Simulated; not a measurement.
All-electron atom: Fm+ in [Rn] 5f12 7s1 (the NIST ground configuration).

Calculated with a radial shooting solver on a logarithmic mesh with Libxc functionals: scalar-relativistic Kohn-Sham, PBE, spin-polarised, spherical densities, point nucleus; open shells are filled with parallel spins first (spin-orbit coupling, left out, can overturn this in heavy ions); hard spherical wall at 7 bohr.

Energy parts (eV):
total: -945144.67
kinetic: 1161650.81
electron-nucleus: -2438583.05
Hartree: 346776.36
exchange-correlation: -14988.78

Orbitals (lengths in bohr, moments of r in powers of bohr; <r^-3> diverges for s and p1/2):
orbital,occ.,eigenvalue (eV),<r^-3>
1s up,1,-143000.5,-
1s down,1,-143000.5,-
2s up,1,-27635.25,-
2s down,1,-27635.23,-
2p up,3,-22150.12,68440
2p down,3,-22150.11,68440
3s up,1,-7161.203,-
3s down,1,-7160.922,-
3p up,3,-5669.480,17170
3p down,3,-5669.179,17170
3d up,5,-4552.522,1750
3d down,5,-4552.283,1750
4s up,1,-1913.598,-
4s down,1,-1913.416,-
4p up,3,-1428.856,4716
4p down,3,-1428.706,4716
4d up,5,-1003.292,445.4
4d down,5,-1003.122,445.3
4f up,7,-572.9397,102.7
4f down,7,-572.6697,102.7
5s up,1,-444.1322,-
5s down,1,-443.3068,-
5p up,3,-289.1013,1216
5p down,3,-288.0479,1218
5d up,5,-143.5842,96.31
5d down,5,-142.3651,96.56
6s up,1,-67.1627,-
6s down,1,-66.0718,-
6p up,3,-31.8866,176.3
6p down,3,-31.0031,174.8
5f up,7,-12.0775,11.35
5f down,5,-10.8741,11.29
7s up,1,-9.6002,-
7s down,0,-8.6472,-
6d up,0,-6.2296,4.488
6d down,0,-5.3500,4.559
7p up,0,-4.1038,23.98
7p down,0,-3.1108,24.20
6f up,0,3.7588,0.4482
6f down,0,4.8133,0.4759

The highest occupied level is 7s up at -9.600 eV. The density falls to 0.001 e/bohr^3 at r = 4.33 bohr. Summed over all electrons, <r^2> = 65.28 bohr^2, which gives a Langevin (diamagnetic) susceptibility term of -51.7 x 10^-6 cm^3/mol.

The calculation behind this took 0.4 s of wall time on one thread (processor not recorded).
